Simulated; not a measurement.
`C[Si]1(Br)C=N1` + H₂ → `Br[SiH]1C=N1` + CH₄ at 298.15 K and 1 bar (hydrogenolysis of the Si–C bond).

Calculated with an electronic-structure code (gas phase, PBE0-D4/def2-TZVP geometries, no zero-point term in ΔE). CCSD(T)/CBS is the MP2 limit (def2-TZVPP, def2-QZVPP) plus CCSD(T) − MP2 in def2-TZVPP, frozen cores. This one scheme is used for every species. For Br outer-core shells are correlated without core-valence functions, which leaves a few kJ/mol of doubt a bond. Scalar relativity is left out up to krypton.

| species | CCSD(T)/CBS energy (Eh) | H − E (kJ/mol) | S (J/(mol·K)) |
| --- | --- | --- | --- |
| `C[Si]1(Br)C=N1` | -2995.61801 | 172.2 | 345.7 |
| H₂ | -1.17544 | 35.1 | 130.4 |
| `Br[SiH]1C=N1` | -2956.33657 | 91.5 | 306.6 |
| CH₄ | -40.46206 | 127.4 | 186.2 |

H − E and S are ideal-gas, rigid-rotor, harmonic terms from PBE0-D4/def2-TZVP, for one conformer and one mirror image of each species. For small species the MP2-based limit differs from directly extrapolated CCSD(T) by up to some mEh (0.8 for H₂); such offsets cancel only in part. 1 Eh = 2625.50 kJ/mol, R = 8.31446 J/(mol·K).

By hand: ΔE, ΔH, ΔS and ΔG.

ΔE = (-2956.33657) + (-40.46206) − (-2995.61801) − (-1.17544) = -0.00518 Eh = -13.6 kJ/mol. Δ(H − E) = 91.5 + 127.4 − 172.2 − 35.1 = 11.6, so ΔH = -2.0 kJ/mol. ΔS = 306.6 + 186.2 − 345.7 − 130.4 = 16.7 J/(mol·K). ΔG = -2.0 − 298.15 × (16.7)/1000 = -7.0 kJ/mol.

By hand: the equilibrium constant, and the temperature at which ΔG would vanish if ΔH and ΔS stayed fixed.

log₁₀ K = −ΔG/(RT ln 10) = 1.2. ΔH and −TΔS have one sign here, so there is no such temperature. One of them is within its doubt of zero, so this could turn.

TΔS isn't small against ΔH here. A doubt of 5 kJ/mol in ΔE shifts log₁₀ K by 0.9 here. Other conformers and mirror images would add mixing entropy, several J/(mol·K) or more a flexible species. These are equilibria of isolated gas molecules and say nothing of rates. Largest T1 diagnostic: 0.012 (customary marks: 0.02 for closed shells, 0.045 for open ones).

Wall-clock times of runs on species here (2 to 9 atoms): PBE0-D4/def2-TZVPP single point (4 runs), 0.05 to 4.7 s each; PBE0-D4/def2-TZVP relaxation (4 runs), 0.15 to 48 s each; CCSD(T)/def2-TZVPP single point (4 runs), 0.1 s to 3.3 min each; PBE0-D4/def2-TZVP vibrational analysis (4 runs), 0.15 s to 2.6 min each. They ran on 2 to 4 threads of Arm Neoverse V1 or Intel Xeon Platinum 8559C (where recorded). Some hosts were shared, so the times are rough. The program was a development build.
